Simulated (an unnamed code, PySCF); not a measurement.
Process, species as SMILES: C[SiH](N[SiH3])N[SiH3] + 2 N (NH3) + 2 [SiH4] (SiH4) → C[SiH3] [methylsilane] + 4 N[SiH3]
Geometries: B3LYP-D3(BJ)/def2-TZVP minima from the unnamed code, one conformer each, not searched for the lowest. Frequencies are from the unnamed code or PySCF.

Quantity: bond separation energy (enthalpy at 298 K, with B3LYP-D3(BJ) rigid-rotor harmonic-oscillator terms), in eV. Correlated levels leave the core frozen unless marked. No spin-orbit coupling. Non-relativistic. Basis-set limits of correlation are two-point, X^-3; Hartree-Fock from the larger set. The bracket is a focal-point correction in the basis named.

Level to compare with: RI-MP2/CBS(cc-pV(T+d)Z,cc-pV(Q+d)Z)+[CCSD(T)-MP2]/cc-pV(T+d)Z (unnamed code), 0.61 eV. It is a level with limits of its own, and the differences hold the functionals' basis error too.

Task: Rank these functionals by how close they come to RI-MP2/CBS(cc-pV(T+d)Z,cc-pV(Q+d)Z)+[CCSD(T)-MP2]/cc-pV(T+d)Z, closest first: HSE06/def2-TZVPD (unnamed code); CAM-B3LYP/def2-TZVPD (unnamed code); r2SCAN0/def2-TZVPD (unnamed code).

Result: r2SCAN0/def2-TZVPD (hybrid meta-GGA, 0.55 eV, difference -0.06), HSE06/def2-TZVPD (screened hybrid, 0.47 eV, difference -0.14), CAM-B3LYP/def2-TZVPD (range-separated hybrid, 0.41 eV, difference -0.20)
